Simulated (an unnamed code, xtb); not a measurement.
One start, two levels: C2H7Si (intended: SMILES C[SiH]C), positions of Si2 and C3 exchanged.

```xyz
10

C     -0.0622    -0.9930     1.2367
Si    -0.2539     1.1765    -1.0290
C      0.9015     0.0295    -0.0503
H     -0.9604    -1.4203     0.7921
H      0.5417    -1.8132     1.6116
H     -0.3673    -0.3914     2.0885
H      1.6903    -0.8230    -0.9443
H     -0.8315     0.6123    -1.7613
H      0.3010     1.9395    -1.5695
H     -0.9590     1.6834    -0.3743
```
Charge 0, spin multiplicity 2.

With GFN2-xTB in xtb 6.7.1 the first stationary point (minimum) lies 1488.6 kJ/mol below the start; it keeps the exchanged arrangement and is an isomer of the intended structure (relative to the intended bonds: lost C1–Si2, Si2–H7, C3–H8, C3–H9 …; formed C1–C3, Si2–H8, Si2–H9, Si2–H10 …), SMILES C[CH][SiH3]; point group C1.

**Question.** What does B3LYP (VWN5)/def2-TZVP, unrestricted (unnamed code) give from the same start?

**Answer.** The same connectivity: the first stationary point (minimum) lies 1042.9 kJ/mol below the start; it is an isomer of the intended structure (relative to the intended bonds: lost C1–Si2, Si2–H7, C3–H8, C3–H9 …; formed C1–C3, Si2–H8, Si2–H9, Si2–H10 …), SMILES C[CH][SiH3]; point group C1.
Bond lengths (Å): C1–C3 1.493, C1–H4 1.098, C1–H5 1.097, C1–H6 1.092, Si2–C3 1.845, Si2–H8 1.490, Si2–H9 1.483, Si2–H10 1.488, C3–H7 1.087; angles (°): C3–C1–H4 111.2, C3–C1–H5 111.3, C3–C1–H6 112.9, H4–C1–H5 105.8, H4–C1–H6 107.5, H5–C1–H6 107.7, C3–Si2–H8 111.6, C3–Si2–H9 110.3, C3–Si2–H10 110.8, H8–Si2–H9 108.4, H8–Si2–H10 106.5, H9–Si2–H10 109.1, C1–C3–Si2 125.1, C1–C3–H7 115.7 (the first ones only). GFN2-xTB: This xTB method has no spin polarisation; the multiplicity only sets the occupations.
B3LYP (VWN5): Another start of this set ends 70.2 kJ/mol lower at this level (the intended structure, SMILES C[SiH]C; Cs).
B3LYP (VWN5): <S²> = 0.75. Bonds are judged by distance (1.2 times the sum of covalent radii, 1.32 for bridging hydrogen, 1.5 where pieces are held stiffly; atoms across a flat four-ring of two O, N, S or halogen bridges, and doubly bridged s-block atoms, are not joined).
